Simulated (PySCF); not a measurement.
Job file and geometry (Å, from GFN2-xTB) of an NMR shielding run on SMILES C1([Si@H](OC(C)C)Br)CC1, C6H13BrOSi, PySCF 2.14.0, density-fitted response routines, GIAO PBE0/pcSseg-1 NMR shielding, non-relativistic, gas phase; density fitting, a coarse starting grid and PySCF grid level 2 are the driver's defaults:

```
$ OMP_NUM_THREADS=1 python probes_run.py task.json out

{"job": {"kind": "nmr", "xc": "PBE0", "basis": "pcSseg-1"}, "charge": 0, "multiplicity": 1}
C     -2.644292    -0.875341     0.924094
C     -2.016197     0.087898    -0.075752
C     -2.555354     1.504214     0.083027
O     -0.619414     0.132295     0.125805
Si     0.588921    -0.599530    -0.630408
Br     0.407724    -2.809063    -0.402173
C      2.127813    -0.002711     0.234166
C      3.449361    -0.587417    -0.170014
C      3.122993     0.819951    -0.535157
H     -2.401948    -0.562533     1.936865
H     -2.267982    -1.883780     0.771800
H     -3.723491    -0.881688     0.801445
H     -2.215441    -0.266867    -1.096140
H     -3.623490     1.522010    -0.112971
H     -2.055588     2.173014    -0.613568
H     -2.370674     1.856568     1.094741
H      0.568139    -0.423161    -2.078683
H      2.022854     0.247419     1.283178
H      3.463576    -1.331720    -0.953134
H      4.187090    -0.764976     0.598419
H      3.631263     1.619310    -0.016549
H      2.913727     1.045495    -1.570626
```

**Question.** Write the output of this run.

**Answer.** 
```
coarse grid: 82144 points
cycle   1  E = -3174.1721271759  dE = -6.895e-02  |g| = 1.006e+00  |ddm| = 4.176e+00
cycle   2  E = -3174.0370496162  dE =  1.351e-01  |g| = 1.185e+00  |ddm| = 1.596e+00
cycle   3  E = -3174.2809332383  dE = -2.439e-01  |g| = 2.890e-01  |ddm| = 1.255e+00
cycle   4  E = -3174.2945721020  dE = -1.364e-02  |g| = 7.002e-02  |ddm| = 2.563e-01
cycle   5  E = -3174.2956329895  dE = -1.061e-03  |g| = 1.747e-02  |ddm| = 6.961e-02
cycle   6  E = -3174.2956979175  dE = -6.493e-05  |g| = 2.940e-03  |ddm| = 1.620e-02
cycle   7  E = -3174.2956994450  dE = -1.527e-06  |g| = 1.115e-03  |ddm| = 3.058e-03
final grid: 173296 points
cycle   8  E = -3174.2956895394  dE =  5.113e-08  |g| = 1.306e-03  |ddm| = 2.687e-03
cycle   9  E = -3174.2956893434  dE =  1.959e-07  |g| = 1.573e-03  |ddm| = 2.365e-03
cycle  10  E = -3174.2956899630  dE = -6.195e-07  |g| = 9.231e-05  |ddm| = 1.343e-03
cycle  11  E = -3174.2956899650  dE = -2.014e-09  |g| = 1.005e-05  |ddm| = 9.220e-05
cycle  12  E = -3174.2956899650  dE = -1.637e-11  |g| = 4.315e-06  |ddm| = 1.416e-05
converged SCF energy = -3174.2956899650

GIAO shielding tensors (ppm)
atom      isotropic    diamagn.    paramagn.     s11        s22        s33       span
  0 C      160.431     247.631     -87.200    143.491    153.155    184.648     41.158
  1 C      115.970     238.667    -122.698     83.327    107.077    157.505     74.178
  2 C      158.830     247.686     -88.856    138.835    151.194    186.461     47.626
  3 O      240.054     403.970    -163.916    215.942    234.042    270.178     54.236
  4 Si     346.618     881.987    -535.368    306.569    321.791    411.496    104.927
  5 Br    2525.478    3128.482    -603.004   2227.982   2507.575   2840.877    612.895
  6 C      183.932     249.249     -65.317    152.277    173.427    226.091     73.814
  7 C      184.563     257.535     -72.972    156.316    180.587    216.787     60.472
  8 C      180.994     252.301     -71.307    155.925    176.472    210.583     54.658
  9 H       30.426      30.692      -0.266     28.044     28.426     34.807      6.762
 10 H       29.496      30.658      -1.162     23.067     30.683     34.739     11.672
 11 H       30.773      28.626       2.147     26.162     28.341     37.817     11.656
 12 H       27.542      31.153      -3.611     24.133     27.466     31.027      6.894
 13 H       30.688      28.686       2.002     26.323     28.062     37.679     11.356
 14 H       30.212      30.779      -0.567     25.811     28.801     36.023     10.211
 15 H       30.307      30.599      -0.292     27.524     28.562     34.836      7.312
 16 H       26.491      31.451      -4.960     23.184     24.481     31.809      8.625
 17 H       31.459      33.474      -2.016     24.284     29.096     40.996     16.712
 18 H       31.494      31.557      -0.064     25.335     29.682     39.464     14.129
 19 H       31.035      30.540       0.495     25.378     26.091     41.638     16.260
 20 H       30.960      30.098       0.862     25.074     26.051     41.755     16.681
 21 H       31.292      31.372      -0.080     25.354     28.802     39.721     14.367
```

Relativistic effects, spin–orbit coupling among them, are left out; they matter for Br and for the light atoms bonded to it.

Size and cost of the density-fitted run: 249 basis functions, 2.1 min wall time on 1 thread of an Arm Neoverse N1, shared host; peak memory 1.1 GiB.
